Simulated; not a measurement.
Program: an electronic-structure code.

The input (input.yaml):

```yaml
crystal:
  periodic: [false, false, false]
  atoms:
    - { symbol: Si, position_ang: [0.21094, 1.52219, -0.03078] }
    - { symbol: C, position_ang: [-0.434657, 0.068268, 1.061189] }
    - { symbol: O, position_ang: [-0.394319, -1.26698, 0.583583] }
    - { symbol: Ga, position_ang: [0.154924, -1.992036, -0.98806] }
    - { symbol: H, position_ang: [-0.567038, 1.649827, -1.315205] }
    - { symbol: H, position_ang: [0.034877, 2.787626, 0.770638] }
    - { symbol: H, position_ang: [1.670444, 1.361717, -0.370905] }
    - { symbol: H, position_ang: [-1.487894, 0.325326, 1.336079] }
    - { symbol: H, position_ang: [0.130314, 0.125798, 2.024704] }
    - { symbol: H, position_ang: [0.719099, -1.032034, -2.106197] }
    - { symbol: H, position_ang: [-0.03667, -3.549702, -0.965046] }
basis:
  gaussian: { orbitals: def2-SVP }
hamiltonian:
  xc: revpbe
neb:
  order_check: false
  images: 7
  f_tol: 0.05
  max_iterations: 8
  max_displacement: 0.5
  optimiser: fire
  final_atoms:
    - { symbol: H, position_ang: [-0.60419307, -2.18873728, 0.78362049] }
    - { symbol: H, position_ang: [0.7719737, -0.47878643, -2.00442924] }
    - { symbol: H, position_ang: [0.18888212, -0.21478533, 1.82490158] }
    - { symbol: H, position_ang: [-1.45250031, -0.00622321, 1.14033815] }
    - { symbol: H, position_ang: [1.70159501, 1.34439263, -0.38692243] }
    - { symbol: H, position_ang: [-0.06185544, 2.41756524, 0.89080653] }
    - { symbol: H, position_ang: [-0.59998923, 1.63873535, -1.34469163] }
    - { symbol: Ga, position_ang: [0.4908289, -2.16306933, -1.84441326] }
    - { symbol: O, position_ang: [-0.27127337, -1.48014946, 0.20114377] }
    - { symbol: C, position_ang: [-0.38813753, -0.20182121, 0.87055909] }
    - { symbol: Si, position_ang: [0.22468922, 1.33287904, -0.13091306] }
  initial_path: idpp
```

Command:

```bash
$ dft run input.yaml --threads 2 --pin off --max-ram 3072MiB --backend cpu --events-out ev --progress --plain --runs-dir out
```

**Question.** What happens when this is run?

**Answer.** The input was rejected before any iteration.

```
Error: 8 input errors — fix all and re-run
  1. invalid value for `neb.final_atoms`: atom 0 is H but atom 0 of crystal.atoms is Si — the final endpoint must list the same atoms in the same order
  2. invalid value for `neb.final_atoms`: atom 1 is H but atom 1 of crystal.atoms is C — the final endpoint must list the same atoms in the same order
  3. invalid value for `neb.final_atoms`: atom 2 is H but atom 2 of crystal.atoms is O — the final endpoint must list the same atoms in the same order
  4. invalid value for `neb.final_atoms`: atom 3 is H but atom 3 of crystal.atoms is Ga — the final endpoint must list the same atoms in the same order
  5. invalid value for `neb.final_atoms`: atom 7 is Ga but atom 7 of crystal.atoms is H — the final endpoint must list the same atoms in the same order
  6. invalid value for `neb.final_atoms`: atom 8 is O but atom 8 of crystal.atoms is H — the final endpoint must list the same atoms in the same order
  7. invalid value for `neb.final_atoms`: atom 9 is C but atom 9 of crystal.atoms is H — the final endpoint must list the same atoms in the same order
  8. invalid value for `neb.final_atoms`: atom 10 is Si but atom 10 of crystal.atoms is H — the final endpoint must list the same atoms in the same order
```

Time and hardware: the revPBE/def2-SVP path search behind this (11 atoms in its input) lasted 0.03 s of wall time on 2 threads of Intel Xeon 6975P-C (Granite Rapids). The host was shared with other jobs. The program was a development build.
